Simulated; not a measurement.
# A geometry optimisation of CH4SeSi2 with B3LYP/6-31G*

The starting geometry of this gas-phase singlet was optimised with GFN2-xTB.

| atom | x (Å) | y (Å) | z (Å) |
| --- | --- | --- | --- |
| C | -1.2280 | -0.2777 | -0.8232 |
| Se | 1.9071 | 0.9500 | -0.2040 |
| Si | 0.4984 | -1.1270 | -0.6892 |
| Si | 1.7625 | 1.1688 | -2.3490 |
| H | -1.9155 | -0.6963 | -0.0925 |
| H | 0.9119 | -1.0153 | -2.1761 |
| H | -1.1649 | 0.7916 | -0.6262 |
| H | -1.6798 | -0.4140 | -1.8039 |

Question: Predict what becomes of its bonds when it is optimised with B3LYP/6-31G*.

Answer: A new bond forms, giving a structure with H6 bridging Si3 and Si4, given below by its coordinates. Contacts that close: Si4–H6 (2.35 → 1.73 Å).

The energy falls by 0.32 eV over 22 steps:

```tsv
step	E − E(last) (eV)
1	0.320
3	0.113
6	0.027
8	0.022
10	0.015
13	0.006
15	0.001
17	0.000
20	0.000
22	0.000
```

Final geometry (Å):

```xyz
8

C    -1.2441   -0.2803   -0.8732
Se    1.8870    0.6177    0.0524
Si    0.4793   -1.1633   -0.9381
Si    1.8152    1.0491   -2.1062
H    -1.5829   -0.2569    0.1718
H     1.0038   -0.4490   -2.3883
H    -1.2954    0.7478   -1.2501
H    -1.9712   -0.8851   -1.4327
```

Frequencies at the end are all real (lowest 98 cm⁻¹). Run with an electronic-structure code, 110 s on 1 thread of Intel(R) Xeon(R) Platinum 8375C CPU @ 2.90GHz (Ice Lake), on a shared host.
